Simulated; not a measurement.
Two spin states of each member, B-XY, Y = H. Gas-phase values, no solvent. Strings in code marks are SMILES.

Quantity: adiabatic spin-state energy, in kJ/mol.

Level 1: frozen-core SC-NEVPT2@CASSCF(2e,2o)/aug-cc-pVTZ // PBE0-D3(BJ)/def2-TZVPD
Level 2: BLYP/aug-cc-pVTZ // PBE0-D3(BJ)/def2-TZVPD
Level 3: LC-ωPBE/aug-cc-pVTZ // PBE0-D3(BJ)/def2-TZVPD
Level 4: PBE/aug-cc-pVTZ // PBE0-D3(BJ)/def2-TZVPD

```json
[
 {"species": "`[BH-]N`: multiplicity 3 minus multiplicity 1", "level 1": "138.2", "level 2": "105.6", "level 3": "81.5", "level 4": "91.0"},
 {"species": "`[BH-][N+]#[C-]`: multiplicity 3 minus multiplicity 1", "level 1": "-0.58", "level 2": "2.85", "level 3": "-20.77", "level 4": "-15.12"},
 {"species": "`[BH-]C#C`: multiplicity 3 minus multiplicity 1", "level 1": "-16.15", "level 2": "-0.15", "level 3": "-44.3", "level 4": "-15.81"},
 {"species": "`[BH-]C=C`: multiplicity 3 minus multiplicity 1", "level 1": "-16.80", "level 2": "-0.59", "level 3": "-39.93", "level 4": "-14.91"},
 {"species": "`[BH-]B`: multiplicity 3 minus multiplicity 1", "level 1": "80.4", "level 2": "80.7", "level 3": "47.4", "level 4": "69.5"}
]
```
